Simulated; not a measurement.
A set of 12 reactions (ligand exchange), with CCSD(T)/CBS values in kJ/mol:

| reaction | ΔE |
| --- | --- |
| `N[Si](O)(F)F` + `O[SiH](O)O` → `O[SiH](O)O[Si](O)(F)F` + NH₃ | -66.8 |
| `[CH3][GeH]([F])[SiH3]` + `BN` → `B[NH][GeH]([CH3])[F]` + SiH₄ | -11.5 |
| `C#C[SiH2]F` + `[SiH3]S` → `C#C[SiH2]S[SiH3]` + H–F | 64.0 |
| `C[Si](C)(C)O` + `NN` → `C[Si](C)(C)NN` + H₂O | 48.7 |
| `CCOB(C)Cl` + H–F → `CCOB(C)F` + HCl | -48.4 |
| `B[N]([GeH3])C=C` + `O[SiH3]` → `BO[SiH3]` + `C=C[NH][GeH3]` | 11.6 |
| `OB(O)[Se]C(F)(F)F` + `CC[TeH]` → `CC[Te]B(O)O` + `FC(F)(F)[SeH]` | 15.9 |
| `C[S][Cd][F]` + NH₃ → `C[S][Cd][NH2]` + H–F | 48.7 |
| `[F][Ti]([F])([Cl])[Cl]` + HCl → `[F][Ti]([Cl])([Cl])[Cl]` + H–F | 9.5 |
| `FC[SiH](S)Cl` + `[OH][GaH2]` → `S[SiH](Cl)[O][GaH2]` + `CF` | -149.4 |
| `CCOB(C)Cl` + H–F → `CCOB(F)Cl` + CH₄ | -123.9 |
| `O[SiH]([SiH3])N[SiH3]` + `CS[Si]O` → `CS[Si]O[SiH3]` + `O[SiH2]N[SiH3]` | -99.9 |

Program: an electronic-structure code. Geometries: PBE0-D4/def2-TZVP. ΔE: electronic, gas phase. CCSD(T)/CBS adds triple-zeta CCSD(T) − MP2 to the extrapolated MP2 energy (def2 sets, frozen cores). This one scheme is used for every species. DFT in def2-TZVPP. B3LYP here is the variant with VWN-RPA as its local correlation; programs differ in this. def2 core potentials past Kr. For Cd, Ga, Ge, Se, Te, Ti outer-core shells are correlated without core-valence functions, which leaves a few kJ/mol of doubt a bond. Scalar relativity is left out up to krypton. One conformer a species, not always the lowest.

(1) Give the mean, mean absolute and largest difference (level minus CCSD(T)/CBS, kJ/mol) for: PBE-D4, r2SCAN-D4, B3LYP-D4, B2PLYP, PBE, r2SCAN, PBE0, HF/def2-TZVPP, MP2/def2-TZVPP, CCSD/def2-TZVPP, CCSD(T)/def2-TZVPP, HF/def2-QZVPP, MP2/def2-QZVPP, CCSD/CBS(def2). (Best estimate.)

The largest T1 diagnostic in the set is 0.024, for `[F][Ti]([Cl])([Cl])[Cl]` (customary mark 0.02).

CCSD(T)/CBS is a level of theory with its own doubt, and the functionals carry their triple-zeta basis error, so these figures describe this set and don't rank the functionals.

## Answers

(1) Computed: 
```json
{"level": "PBE-D4", "mean": "6.2", "mean absolute": "9.0", "largest": "28.2"}
{"level": "r2SCAN-D4", "mean": "2.6", "mean absolute": "6.9", "largest": "13.5"}
{"level": "B3LYP-D4", "mean": "0.6", "mean absolute": "5.9", "largest": "-11.5"}
{"level": "B2PLYP", "mean": "0.2", "mean absolute": "7.0", "largest": "15.1"}
{"level": "PBE", "mean": "7.7", "mean absolute": "10.4", "largest": "26.3"}
{"level": "r2SCAN", "mean": "3.1", "mean absolute": "8.0", "largest": "14.4"}
{"level": "PBE0", "mean": "5.0", "mean absolute": "8.0", "largest": "18.0"}
{"level": "HF/def2-TZVPP", "mean": "-3.3", "mean absolute": "21.5", "largest": "35.7"}
{"level": "MP2/def2-TZVPP", "mean": "-3.6", "mean absolute": "4.7", "largest": "-15.1"}
{"level": "CCSD/def2-TZVPP", "mean": "-0.5", "mean absolute": "5.9", "largest": "14.4"}
{"level": "CCSD(T)/def2-TZVPP", "mean": "-0.8", "mean absolute": "3.5", "largest": "7.6"}
{"level": "HF/def2-QZVPP", "mean": "-3.5", "mean absolute": "22.6", "largest": "37.8"}
{"level": "MP2/def2-QZVPP", "mean": "-3.3", "mean absolute": "4.9", "largest": "-10.5"}
{"level": "CCSD/CBS(def2)", "mean": "0.3", "mean absolute": "3.1", "largest": "6.8"}
```

Wall times of runs on species here (2 to 18 atoms): PBE-D4/def2-TZVPP single point (41 runs), 0.2 to 9.5 s each on 2 to 8 threads, plus one NVIDIA H100 GPU for 7 of the runs; r2SCAN-D4/def2-TZVPP single point (41 runs), 0.45 to 13 s each on 2 to 8 threads, plus one NVIDIA H100 GPU for 7 of the runs; B3LYP-D4/def2-TZVPP single point (41 runs), 0.25 to 15 s each on 2 to 8 threads, plus one NVIDIA H100 GPU for 7 of the runs; MP2/def2-QZVPP single point (28 runs), 3.9 to 40 s each on 2 to 4 threads, plus one NVIDIA H100 GPU for 8 of the runs; CCSD(T)/def2-TZVPP single point (41 runs), 0.25 s to 5.2 min each on 2 to 4 threads, plus one NVIDIA H100 GPU for 10 of the runs; PBE0-D4/def2-TZVP vibrational analysis (29 runs), 0.8 s to 4.8 min each on 2 to 4 threads, plus one NVIDIA H100 GPU for one of the runs. They ran on various AMD EPYC, Arm Neoverse and Intel Xeon processors (where recorded). Some hosts and some GPUs were shared with other jobs. The program was a development build.
